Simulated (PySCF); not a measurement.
CH₅BrOSi, singlet, at a GFN2-xTB geometry; CASSCF(8,7)/STO-3G run with PySCF.

Starting point, a job that works:

Input for PySCF:
```python
from pyscf import gto, scf, mcscf
import numpy

mol = gto.Mole()
mol.atom = '''
    Si    0.423838   -0.161784    1.078923
    Br    0.646064    0.214871   -1.091288
    O    -1.087347   -0.619520    1.377011
    C    -2.313783   -0.053068    1.024132
    H     1.164866   -1.348755    1.431810
    H     0.797690    1.102568    1.693684
    H    -2.495432    0.857306    1.599880
    H    -3.093894   -0.781422    1.245558
    H    -2.337718    0.189362   -0.041643
'''
mol.basis = 'sto-3g'
mol.charge = 0
mol.spin = 0
mol.verbose = 3
mol.build()

mf = scf.RHF(mol)
mf.kernel()
mc = mcscf.CASSCF(mf, 7, 8)
mc.fix_spin_(ss=0.0)
mc.kernel()
occ = numpy.linalg.eigvalsh(mc.fcisolver.make_rdm1(mc.ci, mc.ncas, mc.nelecas))[::-1]
ss = mc.fcisolver.spin_square(mc.ci, mc.ncas, mc.nelecas)[0]
print('natural occupations', occ.round(4), ' <S^2>', round(ss, 4))
```

It converges to -2944.53046 Eh.

Edit:
```diff
 mf.kernel()
-mc = mcscf.CASSCF(mf, 7, 8)
+mc = mcscf.CASSCF(mf, 7, 9)
 mc.fix_spin_(ss=0.0)
```

Task: What happens when this is run?

Result: The active electrons leave an odd number for the core. The run stops with an error: `AssertionError`.

Edit:
```diff
 mc.fix_spin_(ss=0.0)
+mc.max_cycle_macro = 1
 mc.kernel()
```

Task: What happens when this is run?

Result: max_cycle_macro is too small. The CASSCF doesn't converge: it stops with natural occupations 1.9994, 1.9986, 1.9940, 1.9902, 0.0103, 0.0064 and 0.0012.
